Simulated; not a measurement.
Input (CCSD(T)/aug-cc-pVDZ):

Input:
```yaml
crystal:
  periodic: [false, false, false]
  atoms:
    - {symbol: C, position_ang: [-1.86965061, 0.20288230, 0.10853541]}
    - {symbol: C, position_ang: [-0.43259113, -0.09073454, -0.07292925]}
    - {symbol: O, position_ang: [0.00113509, -1.08714066, -0.77414862]}
    - {symbol: O, position_ang: [0.42290164, 0.65747984, 0.47633148]}
    - {symbol: C, position_ang: [1.87560444, 0.41309837, 0.33022884]}
    - {symbol: H, position_ang: [-2.33266369, 0.36803722, -0.86836569]}
    - {symbol: H, position_ang: [-2.00015828, 1.08216939, 0.73218121]}
    - {symbol: H, position_ang: [-2.36035060, -0.65762285, 0.57193310]}
    - {symbol: H, position_ang: [2.13130095, 0.47587414, -0.72366926]}
    - {symbol: H, position_ang: [2.33196564, 1.20875074, 0.90559841]}
    - {symbol: H, position_ang: [2.10315734, -0.56670400, 0.74038699]}
    - {symbol: H, position_ang: [-0.70572139, -1.62469487, -1.17053760]}
basis:
  gaussian:
    orbitals: aug-cc-pVDZ
total_charge: 1
magnetization: {spin_polarized: false}
correlation: {method: ccsd_t, electrons: outside_noble_gas}
output: {forces: true}
```

End of the output:

```
the calculation of the forces begins
Total energy: -7294.89441923 eV, -268.0824252495 hartree
Atom 0 at    -1.869651     0.202882     0.108535 Å, force    -0.257828     0.036544     0.021068 eV/Å
Atom 1 at    -0.432591    -0.090735    -0.072929 Å, force    -0.318635    -0.119185    -0.090999 eV/Å
Atom 2 at     0.001135    -1.087141    -0.774149 Å, force     0.547317    -0.611401    -0.424867 eV/Å
Atom 3 at     0.422902     0.657480     0.476331 Å, force     0.184399     0.775124     0.555523 eV/Å
Atom 4 at     1.875604     0.413098     0.330229 Å, force    -0.007900    -0.120621    -0.086048 eV/Å
Atom 5 at    -2.332664     0.368037    -0.868366 Å, force    -0.137176     0.069786    -0.395413 eV/Å
Atom 6 at    -2.000158     1.082169     0.732181 Å, force    -0.027618     0.377787     0.268498 eV/Å
Atom 7 at    -2.360351    -0.657623     0.571933 Å, force    -0.148461    -0.348252     0.191623 eV/Å
Atom 8 at     2.131301     0.475874    -0.723669 Å, force     0.082554     0.028002    -0.481229 eV/Å
Atom 9 at     2.331966     1.208751     0.905598 Å, force     0.168618     0.368199     0.265442 eV/Å
Atom 10 at     2.103157    -0.566704     0.740387 Å, force     0.069732    -0.446991     0.185787 eV/Å
Atom 11 at    -0.705721    -1.624695    -1.170538 Å, force    -0.155003    -0.008993    -0.009384 eV/Å
Dipole moment:    -0.259868    -0.244103    -0.178825 e Å
```
